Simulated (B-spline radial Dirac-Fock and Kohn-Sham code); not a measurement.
# Relativistic shifts of the levels of Hs⁸⁷⁺

System: Hs⁸⁷⁺ in the configuration [Ar] 3d3 (predicted ground configuration).

Both columns are ΔSCF binding energies of the configuration average from a radial B-spline solver: non-relativistic Hartree-Fock with a point nucleus, and Dirac-Fock with a finite nucleus and the Coulomb interaction alone, averaged over the two j levels with weights 2j+1.

```tsv
shell	Hartree-Fock (eV)	Dirac-Fock (eV)	shift (eV)	shift (%)
1s	148629.2	182491.7	+33862.56	+22.78
2s	32885.8	42863.2	+9977.39	+30.34
2p	32230.1	35921.6	+3691.53	+11.45
3s	13412.8	16420.1	+3007.28	+22.42
3p	13117.4	14427.5	+1310.11	+9.99
3d	12695.1	12890.5	+195.36	+1.54
```

Relativity binds 1s, 2s, 2p, 3s, 3p, 3d more strongly, among those listed most of all 2s in relative terms.

Values without a named source are computed, but for edge energies of neutral atoms, which are taken from tables.
